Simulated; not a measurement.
All-electron atom: Hs XII in [Rn] 5f11. All-electron calculation, non-relativistic Kohn-Sham, LB94 model potential, spin-polarised, spherical densities, point nucleus; open shells are filled with parallel spins first (spin-orbit coupling, left out, can overturn this in heavy ions); relativity is left out, which matters for an element this heavy. Program: a radial shooting solver on a logarithmic mesh with Libxc functionals.

Unscreened Slater integrals over Kohn-Sham orbitals (hartree). They are taken over the spin-up orbitals.

integral     value
F0(6p,6p)  0.73525
F2(6p,6p)  0.40698
F0(6p,6s)  0.75531
G1(6p,6s)  0.52897
F0(6p,5f)  0.86656
F2(6p,5f)  0.33599
G2(6p,5f)  0.12662
G4(6p,5f)  0.10922
F0(6s,6s)  0.77786
F0(6s,5f)  0.90574
G3(6s,5f)  0.13981
F0(5f,5f)   1.2498
F2(5f,5f)  0.64512
F4(5f,5f)  0.43332
F6(5f,5f)  0.32336

Derived for the open shells (J is the average intra-shell exchange parameter used in DFT+U). 5f: F4/F2 = 0.672, F6/F2 = 0.501, J = (286 F2 + 195 F4 + 250 F6)/6435 = 0.05437 hartree.

The run behind this took 0.18 s on one thread (processor not recorded).
